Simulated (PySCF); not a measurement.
Run record for `CCCC#CC(=O)O` (2-hexynoic acid): WP04/def2-SVP, fitting basis def2-qzvpp-jkfit, full TDDFT, 25 singlets.

Method: TDDFT WP04/def2-SVP, vertical, gas phase, core orbitals frozen in the response (PySCF 2.14.0, density-fitted response routines). Geometry: GFN2-xTB. A driver script takes a list of jobs; this job's settings line and coordinates (Å) are shown.

Command:
```bash
OMP_NUM_THREADS=1 python probes_run.py task.json out
```

Input:
```
{"job": {"kind": "uv", "xc": "WP04", "basis": "def2-SVP", "nstates": 25, "ntriplets": 0, "tda": false, "scf": {"aux": "def2-qzvpp-jkfit"}}, "charge": 0, "multiplicity": 1}
C     -2.003876     0.854695    -0.267628
C     -1.808266    -0.200237     0.813026
C     -0.762820    -1.245931     0.401709
C      0.541602    -0.648969     0.251835
C      1.619389    -0.123281     0.147827
C      2.880178     0.545496     0.010557
O      3.015890     1.699757    -0.304168
O      3.911511    -0.270208     0.282077
H     -1.065119     1.365120    -0.470428
H     -2.354010     0.397121    -1.190748
H     -2.737845     1.591792     0.048795
H     -1.486423     0.280630     1.738854
H     -2.753574    -0.711010     1.008256
H     -0.702885    -2.038323     1.153462
H     -1.047978    -1.700564    -0.551797
H      4.746628     0.212854     0.184444
```

Output:
```
final grid: 132640 points
cycle   1  E = -391.9502059685  dE =  1.175e+00  |g| = 1.304e+00  |ddm| = 4.722e+00
cycle   2  E = -391.0688625863  dE =  8.813e-01  |g| = 2.409e+00  |ddm| = 4.071e+00
cycle   3  E = -392.2024478440  dE = -1.134e+00  |g| = 6.377e-01  |ddm| = 2.964e+00
cycle   4  E = -392.2866400983  dE = -8.419e-02  |g| = 1.520e-01  |ddm| = 7.517e-01
cycle   5  E = -392.2901359727  dE = -3.496e-03  |g| = 6.166e-02  |ddm| = 1.740e-01
cycle   6  E = -392.2909922305  dE = -8.563e-04  |g| = 1.954e-02  |ddm| = 7.474e-02
cycle   7  E = -392.2910600159  dE = -6.779e-05  |g| = 1.083e-02  |ddm| = 2.301e-02
cycle   8  E = -392.2910882030  dE = -2.819e-05  |g| = 2.395e-03  |ddm| = 1.053e-02
cycle   9  E = -392.2910896335  dE = -1.430e-06  |g| = 3.612e-04  |ddm| = 2.847e-03
cycle  10  E = -392.2910896634  dE = -2.992e-08  |g| = 1.082e-04  |ddm| = 4.924e-04
cycle  11  E = -392.2910896657  dE = -2.300e-09  |g| = 5.718e-05  |ddm| = 1.635e-04
cycle  12  E = -392.2910896664  dE = -7.029e-10  |g| = 6.106e-06  |ddm| = 6.140e-05
converged SCF energy = -392.2910896664

Static polarisability (au): isotropic 66.688, principal 43.509 58.181 98.372

Singlet excitations
state   eV       nm        f      main configurations
  1   4.7365    261.8   0.00026   H->L 0.99
  2   5.5437    223.6   0.00038   H-2->L 0.99
  3   5.8001    213.8   0.11193   H-1->L 0.76, H->L+1 0.20
  4   6.9742    177.8   0.00133   H-1->L+1 0.98
  5   7.1939    172.3   0.05964   H-3->L 0.66, H-2->L+1 0.17, H->L+1 0.14
  6   7.4567    166.3   0.00229   H-4->L 1.00
  7   7.6635    161.8   0.04838   H-5->L 0.92
  8   7.7272    160.5   0.01550   H-6->L 0.97
  9   7.9255    156.4   0.15937   H->L+1 0.31, H-2->L+1 0.26, H-3->L 0.22
 10   8.2654    150.0   0.41889   H-2->L+1 0.42, H->L+1 0.16, H->L+3 0.10
 11   8.4781    146.2   0.00267   H-7->L 0.84, H-3->L+1 0.13
 12   8.5421    145.1   0.00423   H-3->L+1 0.51, H->L+2 0.34
 13   8.5491    145.0   0.00574   H->L+2 0.47, H-3->L+1 0.34, H-7->L 0.09
 14   8.6712    143.0   0.14252   H->L+3 0.67, H->L+4 0.10
 15   8.9459    138.6   0.01725   H-1->L+2 0.94
 16   8.9898    137.9   0.03534   H->L+4 0.76
 17   9.0582    136.9   0.01205   H-1->L+3 0.92
 18   9.2492    134.0   0.01744   H-8->L 0.91
 19   9.3075    133.2   0.00473   H-4->L+1 0.98
 20   9.3716    132.3   0.02511   H-2->L+2 0.82
 21   9.4470    131.2   0.02034   H-2->L+3 0.71, H-1->L+4 0.09
 22   9.5266    130.1   0.00730   H-5->L+1 0.95
 23   9.5867    129.3   0.00114   H-9->L 0.47, H-6->L+1 0.42
 24   9.6317    128.7   0.00440   H->L+5 0.82
 25   9.7299    127.4   0.03872   H-9->L 0.32, H-6->L+1 0.21, H-1->L+4 0.20
```

H and L stand for HOMO and LUMO; the number after each pair is its weight.

**Question.** How does the lowest singlet excitation compare with the HOMO–LUMO gap?

**Answer.** HOMO -8.84 eV and LUMO -3.17 eV give a gap of 5.67 eV; S1 at 4.74 eV lies 0.93 eV below it.

**Question.** Which computed singlet has the largest oscillator strength, and what do all of them sum to?

**Answer.** State 10 at 8.27 eV (150 nm), f = 0.419; the 25 states sum to 1.157.

In short: SCF converged in 12 cycles with 152 basis and 748 fitting functions; HOMO -8.84 eV, LUMO -3.17 eV; lowest singlet 4.74 eV; mean polarisability 66.7 au.

Time: 33 s of wall time; peak memory 0.79 GiB. Hardware: one thread, Arm Neoverse V1 (aarch64), no GPU, shared host with 32 logical CPUs at a one-minute load of 13.

Shape of the structure used: `[CH3:1][CH2:2][CH2:3][C:4]#[C:5][C:6](=[O:7])[OH:8]`: C1–C2–C3–C4 64°, H–O8–C6–C5 180°.

One conformer stands for the species.
